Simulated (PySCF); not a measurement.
Gas-phase reaction: 4 CH3GeH3 + 3 C4H8 (1-butene) → 4 Ge(CH3)4

Computed with PySCF and rigid-rotor harmonic-oscillator thermochemistry at 1 bar. S°(298 K) at PBE0/def2-TZVP differs from the NASA 1993 table for C4H8 (1-butene) (-15 J/mol/K); whether the harmonic model or the table's entry is off was not settled. † marks an energy on the PBE0/def2-TZVP geometry and frequencies; other levels use their own. MP2 and CCSD(T) freeze the core. 6-31G* has spherical d functions here. All species are closed-shell singlets. B3LYP is the form with VWN-RPA correlation. Ge: all electrons, no relativistic terms. MP2 isn't extrapolated to the basis-set limit; its ΔH°(298 K) is -546.6 kJ in def2-SVP and -691.9 kJ in def2-TZVPP. CCSD(T) isn't extrapolated to the basis-set limit. The harmonic model lacks anharmonicity and excited electronic states, which grow with temperature; levels with a mode under 35 cm⁻¹ are left out. Internal rotation in CH3GeH3, C4H8 (1-butene), Ge(CH3)4 is treated as a harmonic vibration of one conformer, which makes the entropy rough.

| level | ΔE electronic, kJ | ΔH°(298 K), kJ | ΔS°(298 K), J/K | ΔG°(1000 K), kJ |
|---|---|---|---|---|
| B3LYP/def2-TZVP† | -568 | -504 | -444 | -93 |
| CCSD(T)/def2-SVP† | -539 | -475 | -444 | -64 |
| HF/6-31G* | -507 | -440 | -460 | -14 |
| HF/def2-TZVP† | -523 | -459 | -444 | -48 |
| MP2/def2-SVP† | -611 | -547 | -444 | -136 |
| MP2/def2-TZVPP† | -756 | -692 | -444 | -281 |
| PBE/def2-SVP | -575 | -511 | -439 | -105 |
| r2SCAN/def2-TZVP† | -665 | -601 | -444 | -190 |
| ωB97X-V/def2-TZVP† | -670 | -606 | -444 | -195 |
ΔH° is lowest at MP2/def2-TZVPP† and highest at HF/6-31G*. No reference value is set beside these.
